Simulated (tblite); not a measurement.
Compound: C₅H₃FO.
Z-matrix (Å and degrees, GFN2-xTB geometry), rows numbered from 1:
```
C 
C   1  1.3320
C   2  1.4273  1  121.75
C   3  1.3556  2  147.85  1  -180.00
F   4  1.3219  3  143.06  2    -0.04
C   4  1.4215  3   63.10  2   179.90
O   6  1.1907  3  151.84  4  -180.00
H   1  1.0761  2  121.77  3   179.93
H   1  1.0772  2  121.00  3    -0.01
H   2  1.0827  1  121.59  3  -180.00
```

Computed values, GFN2-xTB/tblite, gas phase, harmonic and unscaled. Errors from tens to a few hundred cm⁻¹ against measured bands are possible. One conformer, not necessarily the lowest.

Harmonic wavenumbers (cm⁻¹): 76.3, 127.7, 194.0, 251.8, 384.4, 409.4, 539.1, 566.4, 682.1, 726.2, 755.2, 903.3, 962.1, 999.7, 1087.5, 1265.1, 1302.9, 1382.0, 1634.4, 1722.9, 2098.6, 3050.1, 3109.9, 3145.6.

A = 3850, B = 2072, C = 1347 MHz; mass 98.017 u (most abundant isotopes); point group Cs, symmetry number 1.

Q: What is the zero-point energy?

A: Half the sum of the wavenumbers: 13688 cm⁻¹ = 39.14 kcal/mol.

Q: What is S at 298.15 K and 1 bar for an ideal gas of classical rigid rotors and harmonic oscillators?

A: Translation 39.68, rotation 27.79, vibration 15.25: S = 82.7 cal/(mol K).

Q: And Cp and H(298.15 K) − H(0)?

A: Cp = 25.14 cal/(mol K), of which vibrations give 17.19 (their classical limit is 24 R = 47.7); H(298.15 K) − H(0) = 4.90 kcal/mol without the zero-point energy, 2.53 from vibrations.

Q: Blend soft modes into free rotors: weight 1/[1 + (100 cm⁻¹/ν̃)⁴] for the oscillator and the rest for a rotor with moment μB/(μ + B), μ = h/(8π²ν), B = 10⁻⁴⁴ kg m². What vibrational entropy results?

A: 14.52 cal/(mol K) in place of 15.25, which changes −T·S at 298.15 K by +0.22 kcal/mol.

Q: What must be added to the electronic energy to get the Gibbs energy at 298.15 K and 1 bar?

A: ZPE + [H(298.15 K) − H(0)] − T·S = 39.14 + 4.90 − 24.66 = 19.38 kcal/mol.

Q: Which modes carry the vibrational entropy at 298.15 K?

A: 76.3 cm⁻¹: 3.98; 127.7 cm⁻¹: 2.98; 194.0 cm⁻¹: 2.19; 251.8 cm⁻¹: 1.72; 384.4 cm⁻¹: 1.02; 409.4 cm⁻¹: 0.93 cal/(mol K); the other 18 give 2.43 together.

Q: How do the functions run with temperature in this model?

A: 
```json
{"T (K)": "50", "S (cal/(mol K))": "54.4", "Cp (cal/(mol K))": "10.3", "H − H(0) (kcal/mol)": "0.44", "G − H(0) (kcal/mol)": "-2.28", "ln q(vib)": "0.15"}
{"T (K)": "100", "S (cal/(mol K))": "62.6", "Cp (cal/(mol K))": "13.6", "H − H(0) (kcal/mol)": "1.04", "G − H(0) (kcal/mol)": "-5.22", "ln q(vib)": "0.68"}
{"T (K)": "373.15", "S (cal/(mol K))": "88.8", "Cp (cal/(mol K))": "28.9", "H − H(0) (kcal/mol)": "6.93", "G − H(0) (kcal/mol)": "-26.20", "ln q(vib)": "4.48"}
{"T (K)": "500", "S (cal/(mol K))": "98.0", "Cp (cal/(mol K))": "34.0", "H − H(0) (kcal/mol)": "10.93", "G − H(0) (kcal/mol)": "-38.06", "ln q(vib)": "6.28"}
{"T (K)": "750", "S (cal/(mol K))": "113.2", "Cp (cal/(mol K))": "40.8", "H − H(0) (kcal/mol)": "20.35", "G − H(0) (kcal/mol)": "-64.52", "ln q(vib)": "9.64"}
{"T (K)": "1000", "S (cal/(mol K))": "125.5", "Cp (cal/(mol K))": "45.0", "H − H(0) (kcal/mol)": "31.12", "G − H(0) (kcal/mol)": "-94.40", "ln q(vib)": "12.71"}
```

q(vib) and H(0) count from the zero-point level.

Hindered rotation and anharmonicity are outside this model. Other conformers, if any are populated, would add a mixing term that is left out.

Run time: the GFN2-xTB harmonic vibrations run behind this (10 atoms in its input) needed 0.3 s of wall time on one thread of Arm Neoverse N1. The host was shared, so the time is rough.
